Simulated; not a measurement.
A set of 12 reactions (ligand exchange), with CCSD(T)/CBS values in kJ/mol:

```tsv
reaction	ΔE
`[NH2][GeH2][F]` + `N[SiH](O)Cl` → `[NH2][GeH2][O][SiH](N)Cl` + H–F	11.5
`BC(N)=[Se]` + `C[SiH](O)F` → `BO[SiH](C)F` + `NC=[Se]`	-77.8
`[AlH2][SiH3]` + `S[SiH2]Cl` → `[SiH3]S[SiH2]Cl` + `[AlH3]`	-57.3
`O[CH]([SiH3])[SnH3]` + `C[SiH2][TeH]` → `C[SiH2][Te][SiH3]` + `O[CH2][SnH3]`	-71.0
`[NH2][GeH2][F]` + HCl → `[NH2][GeH2][Cl]` + H–F	-12.8
`CB(C)N[SiH3]` + `C=C[SiH2]N` → `C=C[SiH2]N[SiH3]` + `CB(C)N`	-18.1
`B[SiH](B)O` + `N[SiH3]` → `BN[SiH3]` + `B[SiH2]O`	-159.7
`B[CH2][GeH2][Cl]` + `N=C(F)S` → `B/N=C(/F)S` + `[CH3][GeH2][Cl]`	-93.3
`[SiH3]C[AsH][SiH3]` + `[OH][SnH3]` → `[SiH3][O][SnH3]` + `C[AsH][SiH3]`	-105.1
`[CH3][In]([CH3])[F]` + HI → `[CH3][In]([F])[I]` + CH₄	-169.4
`[BH2][GaH][SiH2]C` + `O=C[SeH]` → `B[Se]C=O` + `C[SiH2][GaH2]`	-101.1
`[AlH2][SiH3]` + `C1N[SiH2]1` → `[AlH2][N]1C[SiH2]1` + SiH₄	-116.1
```

Calculated with an electronic-structure code (gas phase, PBE0-D4/def2-TZVP geometries, no zero-point term in ΔE). CCSD(T)/CBS is the MP2 limit (def2-TZVPP, def2-QZVPP) plus CCSD(T) − MP2 in def2-TZVPP, frozen cores. This one scheme is used for every species. Functionals use def2-TZVPP. def2 core potentials past Kr. For As, Ga, Ge, I, In, Se, Sn, Te outer-core shells are correlated without core-valence functions, which leaves a few kJ/mol of doubt a bond. Scalar relativity is left out up to krypton. One conformer a species, not always the lowest. Close contacts that the SMILES don't draw, and that count in the energies: Se···B 2.27 Å in `BC(N)=[Se]`.

(1) Give the mean, mean absolute and largest difference (level minus CCSD(T)/CBS, kJ/mol) for: PBE-D4, r2SCAN-D4, PBE0-D4, ωB97M-V, B2PLYP, r2SCAN, PBE0, HF/def2-TZVPP, MP2/def2-TZVPP, SCS-MP2/def2-TZVPP, CCSD/def2-TZVPP, CCSD(T)/def2-TZVPP, SCS-MP2/def2-QZVPP, MP2/CBS(def2). (An estimate is asked.)

The largest T1 diagnostic in the set is 0.018, for `BC(N)=[Se]` (customary mark 0.02).

CCSD(T)/CBS is a level of theory with its own doubt, and the functionals carry their triple-zeta basis error, so these figures describe this set and don't rank the functionals.

Answers

(1) The program gave:
```csv
level,mean,mean absolute,largest
PBE-D4,6.8,9.4,22.0
r2SCAN-D4,2.3,4.5,10.9
PBE0-D4,3.5,6.3,15.3
ωB97M-V,0.4,3.3,7.7
B2PLYP,-0.8,5.1,13.5
r2SCAN,2.8,5.0,13.4
PBE0,4.9,7.5,17.7
HF/def2-TZVPP,-6.6,11.7,-40.4
MP2/def2-TZVPP,-3.7,5.0,-13.8
SCS-MP2/def2-TZVPP,-3.1,5.1,-13.5
CCSD/def2-TZVPP,1.0,3.4,8.6
CCSD(T)/def2-TZVPP,1.1,2.5,9.9
SCS-MP2/def2-QZVPP,-3.9,5.0,-13.1
MP2/CBS(def2),-4.8,5.7,-13.9
```

Wall-clock times of runs on species here (2 to 15 atoms): PBE-D4/def2-TZVPP single point (45 runs), 0.2 to 6.5 s each on 2 to 4 threads, plus one NVIDIA H100 GPU for one of the runs; CCSD(T)/def2-QZVPP single point (10 runs), 0.75 s to 1.9 min each on 2 to 4 threads, plus one NVIDIA H100 GPU for 2 of the runs; MP2/def2-QZVPP single point (35 runs), 6 to 51 s each on 2 to 4 threads, plus one NVIDIA H100 GPU for one of the runs; PBE0-D4/def2-TZVP vibrational analysis (40 runs), 1.2 s to 11 min each on 2 to 4 threads. They ran on various AMD EPYC, Arm Neoverse and Intel Xeon processors (where recorded). Some hosts and some GPUs were shared, so the times are rough. The program was a development build.
